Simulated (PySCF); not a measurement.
Structure revision by computed shifts

A compound C5H5NOSi gives the data below (simulated from a calculation) and was assigned the structure `CC(=O)C#C[SiH2]C#N`.

$^{13}$C{$^{1}$H} NMR (computed): δ 181.0 (CH), 108.6 (C), 94.2 (C), 89.4 (C), 76.7 (C).

$^{1}$H NMR (400 MHz, computed): δ 9.55 (s, 1H), 4.87 (s, 2H), 0.65 (br s, 2H).

Computed data (PySCF): structure optimised with GFN2-xTB, shielding tensors at PBE0/pcSseg-1 (GIAO). Equivalent nuclei averaged, no relativistic terms, gas phase, a single conformation.

Scale: $^{1}$H (31.72 ppm), $^{13}$C (186.93 ppm) against TMS (reference shieldings calculated alike).

(1) Compare with the shifts computed for the proposed structure, pairing carbons in order of shift.

(2) Which isomer fits?

Answers

(1) Atoms are numbered as in `[CH3:1][C:2](=[O:3])[C:4]#[C:5][SiH2:6][C:7]#[N:8]`. Hydrogens are named by the atom that carries them.

```tsv
atom	computed for proposal	given list	difference
C2	187.9	181.0	+6.9
C7	120.9	108.6	+12.3
C4	111.3	94.2	+17.1
C5	89.0	89.4	-0.4
C1	36.8	76.7	-39.9
```

The rms difference is 20.4 ppm and the largest -39.9 ppm at C1 (methyl carbon α to a carbonyl). The carbon types in order of shift don't match either: C, C, C, C, CH3 for the proposal against CH, C, C, C, C in the data. The proposal doesn't fit.

(2) `C(C#C[SiH2]N)#CC=O`.

- Carbon types of the structure: 4 × C, 1 × CH, leaving 4 H on heteroatoms.
- δC 181.0: aldehyde carbonyl carbon; the double bond to the heteroatom, with no lone-pair donor beside it, deshields it most.
- δC 108.6, 94.2, 89.4, 76.7: alkyne carbon.
- δH 9.55: hydrogen on an aldehyde carbonyl carbon; deshielded by the polar, anisotropic C=O bond.
- δH 0.65: hydrogen on a nitrogen bonded to Si; exchangeable; this is the value without hydrogen bonding to other molecules.

The data come from this structure; uniqueness wasn't tested.

OH and NH positions are those of a molecule without intermolecular hydrogen bonds; in solution they move with solvent, concentration and temperature, and exchange usually removes their couplings. Shifts are as computed. Against solution values, carbons near 30 ppm lie about +3 ppm off and those near 130 ppm about +5 ppm. Of 1309 compounds with measured shifts, 239 miss one by over three times the rms of a fit or turn the order of signals round; such compounds aren't used in these exercises. No couplings were computed; multiplicities are counted from neighbouring protons, with m where these are inequivalent, close in shift, in a saturated or five-membered ring or joined by F or P, and br s for small geminal =CH2 splittings.

Timing: of two timed runs behind this (PBE0/pcSseg-1 NMR shielding; inputs of 13 atoms), the shorter took 24 s of wall time and the longer 30 s, on one thread of Arm Neoverse V1 (where recorded). Some hosts were shared with other jobs.
